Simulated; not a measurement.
Isolated molecules relaxed with PBE0-D4/def2-TZVP; ΔE leaves out vibrations. CBS: MP2 limit from def2 TZ/QZ plus the TZ coupled-cluster correction, frozen cores. DFT in def2-TZVPP. For Br outer-core shells are correlated without core-valence functions, which leaves a few kJ/mol of doubt a bond. Scalar relativity is left out up to krypton. One conformer a species, not always the lowest.

Consider the formal exchange of groups at a B–C bond: `NCBBr` + `CC=C=S` → `S=C=CBBr` + `CCN`.

`NCBBr`:

```xyz
9

N     0.585   -0.168    1.207
C    -0.491    0.008    0.263
B    -0.142    0.452   -1.176
Br    1.655    0.446   -1.825
H     1.396   -0.588    0.772
H     0.312   -0.739    1.993
H    -1.104   -0.903    0.075
H    -1.225    0.731    0.648
H    -0.986    0.762   -1.957
```

`CC=C=S`:

Cartesian coordinates in Å:
```
C -0.339 0.256 0.917
C 0.503 -0.312 -0.186
C 0.217 -0.213 -1.455
S -0.133 -0.090 -2.965
H -0.675 -0.534 1.594
H 0.232 0.978 1.507
H -1.220 0.761 0.520
H 1.416 -0.845 0.069
```

`S=C=CBBr`:

```xyz
7

S     2.765   -0.809   -0.212
C     1.375   -0.162   -0.345
C     0.172    0.369   -0.433
B    -0.915   -0.147    0.485
Br   -2.674    0.600    0.387
H     0.007    1.159   -1.162
H    -0.730   -1.011    1.280
```

`CCN`:

Cartesian coordinates in Å:
```
C 0.346 0.221 -0.991
C 0.312 -0.421 0.387
N -0.787 -0.015 1.247
H 1.199 -0.132 -1.577
H 0.422 1.310 -0.913
H -0.565 -0.010 -1.552
H 1.246 -0.205 0.916
H 0.271 -1.510 0.285
H -1.675 -0.226 0.806
H -0.769 0.987 1.393
```

Problem. Is it downhill or uphill in electronic energy at CCSD(T)/CBS, and by how much? (Estimate.)

Solution. The program gave: Downhill: ΔE = -14.5 kcal/mol.

Problem. What do these levels give: ωB97X-V, ωB97M-V, SCS-MP2/def2-TZVPP, MP2/def2-QZVPP, SCS-MP2/def2-QZVPP, HF/CBS(def2)? (Best estimate.)

Solution. The program gave: ωB97X-V -13.8, ωB97M-V -14.2, SCS-MP2/def2-TZVPP -16.5, MP2/def2-QZVPP -16.7, SCS-MP2/def2-QZVPP -16.0, HF/CBS(def2) -14.0 kcal/mol.

Largest T1 diagnostic among the species: 0.016.

In def2-TZVPP, CCSD(T) changes the Hartree–Fock value by −1.1 kcal/mol (the triples alone add −0.8 kcal/mol) and MP2 changes it by −3.1 kcal/mol.

Wall-clock times of runs on species here (7 to 10 atoms): PBE0-D4/def2-TZVPP single point (4 runs), 1.2 to 2.7 s each; B97M-V/def2-TZVPP single point (3 runs), 3.3 to 7.5 s each; wB97M-V/def2-TZVPP single point (4 runs), 4.1 to 9.5 s each; MP2/def2-QZVPP single point (4 runs), 8.5 to 16 s each; CCSD(T)/def2-TZVPP single point (4 runs), 18 to 97 s each; PBE0-D4/def2-TZVP vibrational analysis (3 runs), 47 s to 1.7 min each. They ran on 2 to 4 threads of Arm Neoverse V1 or Intel Xeon 6975P-C (where recorded). Some hosts were shared, so the times are rough. The program was a development build.
